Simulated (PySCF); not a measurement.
# Rn (radon, neutral) across methods

[Xe] 4f14 5d10 6s1 6p6 7p1, high-spin 3P determinant (an excited configuration). Calculation: PySCF 2.14, in aug-cc-pwCVTZ-DK3 with one added diffuse shell each of s, d, f type (12s10p9d6f1g, 138 functions); the spin-free X2C one-electron Hamiltonian (Gaussian nucleus).

```tsv
method	E (hartree)	mean ε 6p α (eV)	mean ε 6p β (eV)	mean ε 7p α (eV)	Σ⟨r²⟩ (bohr²)	⟨S²⟩
LDA	-23545.09	-12.548	-11.995	-0.783	107.7	2.000
PBE	-23559.12	-12.410	-11.784	-0.878	108.5	2.001
PBE0	-23558.71	-13.826	-12.717	-1.166	108.6	2.003
UHF	-23552.21409	-17.131	-14.277	-1.671	110.0	2.015
```

Problem. Estimate the same row for r2SCAN.

Solution. E (hartree) = -23558.88; mean ε 6p α (eV) = -12.900; mean ε 6p β (eV) = -12.029; mean ε 7p α (eV) = -0.829; Σ⟨r²⟩ (bohr²) = 108.7; ⟨S²⟩ = 2.005.

Spin-orbit coupling, absent here, splits the open shell strongly. The outer electron is Rydberg-like, and this basis confines it to a smaller radius and binds it less than a complete one would.
